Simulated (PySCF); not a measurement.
Cl₂Si, charge -1, doublet, geometry from GFN2-xTB (a state made from the parent by changing its charge; the spin is typed, not shown lowest) (in this run its highest filled SCF level lies above zero, so its values depend strongly on the basis, on diffuse functions most of all); PBE/6-31G* run with PySCF.

Starting point, a job that works:

Here is a job for PySCF.
```python
from pyscf import gto, scf, dft

mol = gto.Mole()
mol.atom = '''
    Si    0.060436   -0.045291    1.065078
    Cl    1.165349    1.419835   -0.446517
    Cl   -1.215120   -1.382537   -0.430606
'''
mol.basis = '6-31g*'
mol.charge = -1
mol.spin = 1
mol.verbose = 4
mol.build()

mf = dft.UKS(mol)
mf.xc = 'pbe'
mf.kernel()
```

It converges to -1209.41173 Eh.

Edit:
```diff
 mf = dft.UKS(mol)
-mf.xc = 'pbe'
+mf.xc = 'pbe,'
 mf.kernel()
```

Task: What does the program do after this edit?

Result: A comma was put behind the name, which keeps the exchange part alone. The run ends without an error, but with the wrong result: -1207.54571 Eh against -1209.41173 Eh for the correct input (1170.9 kcal/mol). Signs: functional in use pbe, in place of pbe; <S^2> 0.76 in place of 0.75.

Edit:
```diff
 mf = dft.UKS(mol)
-mf.xc = 'pbe'
+mf.xc = ',pbe'
 mf.kernel()
```

Task: What happens when this is run?

Result: A comma was put ahead of the name, which keeps the correlation part alone. The run ends without an error, but with the wrong result: -1135.24008 Eh against -1209.41173 Eh for the correct input (74.17 Eh). Signs: functional in use ,pbe in place of pbe.
